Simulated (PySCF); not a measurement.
Substituent effects on chemical shifts

Parent skeleton `[O:1]=[C:2]1[CH2:3][SiH2:4][O:5][SiH2:6]1`; one hydrogen on atom 3 is replaced by X. Hydrogens on one atom are averaged.

- coordinates at the GFN2-xTB level
- NMR shieldings at PBE0/pcSseg-1/GIAO
- code: PySCF 2.14
- gas phase, one computed conformer, relativity neglected

Referencing at the same level of theory: H2O for ¹⁷O; ¹³C and ²⁹Si and ¹H against TMS.

Parent (X = H): O1 876.0, C2 247.2, C3 38.3, Si4 -10.7, O5 25.7, Si6 -49.0, H(C3) 2.14, H(Si4) 5.55, H(Si6) 4.75 ppm. Effects are Δδ = δ(X) − δ(H), positive for deshielding.

Q: Give Δδ (ppm) for X = F, OC2H5, CN, CH2Cl, OCHO, SO3H, CH2NH2, CH2CN, CH=NMe.

A: 
| X | SMILES | O1 | C2 | C3 | Si4 | O5 | Si6 | H(C3) | H(Si4) | H(Si6) |
| --- | --- | --- | --- | --- | --- | --- | --- | --- | --- | --- |
| F | O=C1[SiH2]O[SiH2][C@H]1F | +0.0 | +0.8 | +59.9 | -3.8 | -16.6 | +5.6 | +2.28 | -0.16 | +0.30 |
| OC2H5 | CCO[C@@H]1[SiH2]O[SiH2]C1=O | +3.9 | +6.8 | +48.5 | -1.2 | -16.3 | +4.3 | +1.04 | -0.25 | +0.22 |
| CN | N#C[C@@H]1[SiH2]O[SiH2]C1=O | -12.7 | -12.4 | -3.5 | +2.5 | -1.5 | +4.4 | +0.64 | +0.02 | +0.26 |
| CH2Cl | O=C1[SiH2]O[SiH2][C@@H]1CCl | -41.4 | +1.3 | +20.2 | -0.5 | +6.0 | +10.1 | +0.85 | -0.13 | +0.19 |
| OCHO | O=CO[C@@H]1[SiH2]O[SiH2]C1=O | -65.1 | -7.6 | +43.4 | -47.7 | +41.2 | +1.2 | +2.80 | -0.17 | +0.19 |
| SO3H | O=C1[SiH2]O[SiH2][C@H]1S(=O)(=O)O | -129.5 | +1.3 | +28.9 | -6.7 | +0.7 | +11.3 | +1.30 | +0.20 | +0.29 |
| CH2NH2 | NC[C@@H]1[SiH2]O[SiH2]C1=O | -61.0 | +6.4 | +17.9 | -2.5 | +0.0 | +6.3 | +0.28 | -0.19 | +0.15 |
| CH2CN | N#CC[C@H]1[SiH2]O[SiH2]C1=O | -50.2 | -0.8 | +11.6 | +3.0 | +1.1 | +7.7 | +0.43 | -0.04 | +0.21 |
| CH=NMe | C/N=C\[C@H]1[SiH2]O[SiH2]C1=O | +9.5 | -0.7 | +20.3 | +3.1 | +2.9 | +2.2 | +0.98 | -0.15 | +0.24 |

Q: Which position responds most, and to which substituents?

A: O1: from -129.5 ppm with SO3H to +9.5 ppm with CH=NMe.

Unscaled 17O shifts of doubly bonded oxygen tend to come out too high, by tens of ppm or more. Experimental scales use liquid or dissolved standards, which lie at an offset from isolated H2O (liquid H2O: subtract about 36 ppm).

Cost: 10 timed runs behind this (PBE0/pcSseg-1 NMR shielding; inputs of 12 to 19 atoms) took 17 to 45 s of wall time each (median 32 s), on one thread of various Arm Neoverse and Intel Xeon processors. The hosts were shared with other jobs, which can slow a run.
